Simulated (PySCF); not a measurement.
Structure problem from calculated spectra and properties.

Formula: CH7Ge2NSi.

| Property | Result |
| --- | --- |
| 13C NMR | chemical shifts (computed TMS as zero) by class: 129.5 (1 C) ppm [GIAO CAM-B3LYP/pcSseg-2] |
| 1H NMR | chemical shifts (computed TMS as zero) by class: 4.37 (2 H), 3.89 (3 H), 3.60 (2 H) ppm [GIAO CAM-B3LYP/pcSseg-2] |
| Polarisability | 110.0 au [CAM-B3LYP/def2-SVPD] |
| XPS | Si2p3/2 106.9, C1s 291.5, N1s 404.8, Si1s 1846.6 eV [ΔSCF SCAN, pcX-2 on the ionised atom, pcseg-1 elsewhere, spin-free X2C, 2p3/2 from a spin–orbit splitting computed afterwards within the 2p shell] |
| Valence photoelectron | vertical ionisation energy: 10.20 eV [ΔSCF CAM-B3LYP/def2-SVPD] |
| NMR, other nuclei | isotropic shieldings of nuclei other than C and H, by class: -108 (1 N), 431 (1 Si), 1585 (1 Ge), 1657 (1 Ge) ppm [GIAO CAM-B3LYP/pcSseg-2] |
| Triplet | lowest triplet excitation (Tamm–Dancoff): 5.79 eV [TDA CAM-B3LYP/def2-SVPD] |
| Rotational structure | rotational constants A, B, C: 2.008, 1.037, 0.739 GHz [PBE0-D3(BJ)/def2-SVP] |

Electronic properties: PySCF, gas phase, density fitting. Levels stand in brackets. One conformer (not necessarily the lowest) at the PBE0-D3(BJ)/def2-SVP geometry, without solvent, vibrations or thermal averaging. Relativistic effects, spin–orbit coupling among them, are left out (core-ionisation runs apart) although an element past zinc is present. NMR values are class means; diastereotopic atoms form classes of their own.

Task: Give a SMILES that accounts for the data.

Result: Numbering: `[N:1]#[C:2][GeH2:3][GeH2:4][SiH3:5]`. The one carbon: cyano carbon [C2] (129.5 ppm). Hydrogen classes from least to most shielded: 2 H on a germanium bonded to C, Ge and 2 H, Ge3 (4.37 ppm), 3 H on an SiH3 silicon, Si5 (3.89 ppm), 2 H on a germanium bonded to Ge, Si and 2 H, Ge4 (3.60 ppm). The other shieldings belong to: -108 ppm, cyano nitrogen [N1]; 431 ppm, SiH3 silicon [Si5]; 1585 ppm, germanium bonded to C, Ge and 2 H [Ge3]; 1657 ppm, germanium bonded to Ge, Si and 2 H [Ge4]. The core levels belong to: Si2p3/2 106.9 eV, SiH3 silicon [Si5]; C1s 291.5 eV, cyano carbon [C2]; N1s 404.8 eV, cyano nitrogen [N1]; Si1s 1846.6 eV, SiH3 silicon [Si5]. No core level of Ge was computed. The hole state at 291.5 eV has ⟨S²⟩ = 0.82 against 0.75, so that value is less sure. The first electron is taken from the HOMO, whose largest Löwdin shares are 0.31 on the germanium bonded to Ge, Si and 2 H, 0.21 on the germanium bonded to C, Ge and 2 H, 0.19 on the SiH3 silicon and 0.05 on a Ge–H hydrogen. The optimised geometry has point group C1 and is an asymmetric top. Structure: `[GeH2]([SiH3])[GeH2][C]#N`. The assignments are read from this structure; whether some other isomer fits the data as well wasn't checked. NMR values of atoms bound to Ge lack the spin–orbit term that these neighbours bring.

Conformer computed: `[N:1]#[C:2][GeH2:3][GeH2:4][SiH3:5]`: C2–Ge3–Ge4–Si5 -39°.

Run times: 4 timed runs behind this (inputs of 12 atoms) took 24 s to 4.7 min of wall time each, on one thread (processor not recorded). For example: CAM-B3LYP/pcSseg-2 NMR shielding, 98 s; TDDFT CAM-B3LYP/def2-SVPD, 1.8 min; PBE0-D3(BJ)/def2-SVP geometry optimisation, 4.7 min. Each time covers all that its run computed.
